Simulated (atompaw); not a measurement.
# Cutoff test, potassium, PAW (atompaw)

```
Element                 : K
Generator               : atompaw 4.2.0.5
Type                    : PAW
Functional              : PBEsol
Relativity              : scalar-relativistic
Frozen core             : [Ar]
Valence charge          : 1
Reference configuration : 4s1 4p0
Partial waves           : 4s (bound): rc 3.00 bohr; 4s channel at 1.15 Ry: rc 3.00 bohr; 4p (bound, empty): rc 3.00 bohr; 4p channel at 0.65 Ry: rc 3.00 bohr; 3d channel at -0.05 Ry: rc 3.00 bohr; 4f channel at 0.35 Ry: rc 3.00 bohr
Local potential         : troulliermartins scheme with l = 4 at 0 Ry, radius 2.15 bohr
Core correction         : smooth core density matched at 2.85 bohr
Augmentation charge     : sinc compensation charge, radius 2.80 bohr; PAW radius 3.00 bohr; waves and projectors: custom polynom2 7 10 vanderbiltortho
```

The pseudo-atom Hamiltonian at the reference potential is diagonalised in spherical Bessel functions j_l(qr) that vanish at 20 bohr, with q² up to the cutoff. All-electron valence levels (Ry): 4s -0.1691, 4p -0.0584.

How do the lowest levels (Ry) of each channel move with the cutoff, and are there ghosts?

```json
{"cutoff (Ry)": "8", "s #1": "-0.1910", "s #2": "-0.1688", "s #3": "0.0100", "p #1": "-1.0365", "p #2": "-0.0580", "d #1": "0.0150", "f #1": "0.0860", "f #2": "0.2040", "Σ f·Δε (mRy)": "0.4"}
{"cutoff (Ry)": "10", "s #1": "-0.4169", "s #2": "-0.1690", "s #3": "0.0100", "p #1": "-1.0516", "p #2": "-0.0580", "d #1": "0.0146", "f #1": "0.0860", "f #2": "0.2040", "Σ f·Δε (mRy)": "0.2"}
{"cutoff (Ry)": "400", "s #1": "-0.6100", "s #2": "-0.1691", "s #3": "0.0100", "p #1": "-1.0694", "p #2": "-0.0581", "d #1": "0.0142", "f #1": "0.0860", "f #2": "0.2040", "Σ f·Δε (mRy)": "0.0"}
```

Result: ghost states, extra bound levels that the all-electron valence spectrum of the same l lacks: p at -14.5 eV, s at -8.3 eV (a true bound ghost makes a file unfit for plane-wave use); 10 mRy is reached at 6 Ry and 1 mRy at 6 Ry.

The atompaw run behind this took 2.3 s of wall time on one thread (processor not recorded).
